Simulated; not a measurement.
Reactions of C$_{2}$H$_{7}$B$_{2}$F (`BC(F)BC`).

Isolated molecules relaxed with PBE0-D4/def2-TZVP; ΔE leaves out vibrations. CCSD(T)/CBS adds triple-zeta CCSD(T) − MP2 to the extrapolated MP2 energy (def2 sets, frozen cores). This one scheme is used for every species. Double bonds are as drawn, so ΔE can hold a change between cis and trans. DFT in def2-TZVPP. For As, Br outer-core shells are correlated without core-valence functions, which leaves a few kJ/mol of doubt a bond. Scalar relativity is left out up to krypton. One conformer a species, not always the lowest. Close contacts that the SMILES don't draw, and that count in the energies: S···B 2.17 Å in `CBC(F)S`; Br···B 2.28 Å in `BC(F)Br`.

```tsv
reaction	CCSD(T)/CBS(def2) (eV)
`BC(F)BC` + `CC(C)=N` → `BC(C)=N` + `CBC(C)F`	0.29
`BC(F)BC` + `NCO[SiH3]` → `CBOCN` + `BC(F)[SiH3]`	-0.28
`BC(F)BC` + `[SiH3]C[AsH2]` → `B[AsH]C[SiH3]` + `CBCF`	-0.09
`BC(F)BC` + `FC[SiH2]S` → `B[SiH2]CF` + `CBC(F)S`	?
`BC(F)BC` + `CCC(C)F` → `BC(F)CC` + `CBC(C)F`	?
`BC(F)BC` + `C[SiH2]F` → `CB[SiH2]C` + `BC(F)F`	2.67
`BC(F)BC` + `FCCC[SiH3]` → `CBCCF` + `BC(F)C[SiH3]`	0.08
`BC(F)BC` + `C/C=C(\F)OC` → `BO/C(F)=C/C` + `CBC(C)F`	-1.79
`BC(F)BC` + HBr → `BC(F)Br` + `BC`	0.54
`BC(F)BC` + `C=CO[SiH2]F` → `BC(=C)O[SiH2]F` + `CBCF`	?
```

(1) Fill in the missing values. (An estimate is asked.)

Largest T1 diagnostic: 0.015, for `BC(C)=N`.

## Answers

(1) The calculation gave: `BC(F)BC` + `FC[SiH2]S` → `B[SiH2]CF` + `CBC(F)S`: +1.38 eV; `BC(F)BC` + `CCC(C)F` → `BC(F)CC` + `CBC(C)F`: +0.35 eV; `BC(F)BC` + `C=CO[SiH2]F` → `BC(=C)O[SiH2]F` + `CBCF`: -0.05 eV.

Wall times of runs on species here (2 to 14 atoms): PBE0-D4/def2-TZVPP single point (28 runs), 0.5 to 7 s each on 2 to 4 threads; CCSD(T)/def2-TZVPP single point (28 runs), 0.89 s to 7.1 min each on 2 to 4 threads, plus one NVIDIA H100 GPU for one of the runs. They ran on various AMD EPYC, Arm Neoverse and Intel Xeon processors (where recorded). Some hosts and some GPUs were shared with other jobs. The program was a development build.
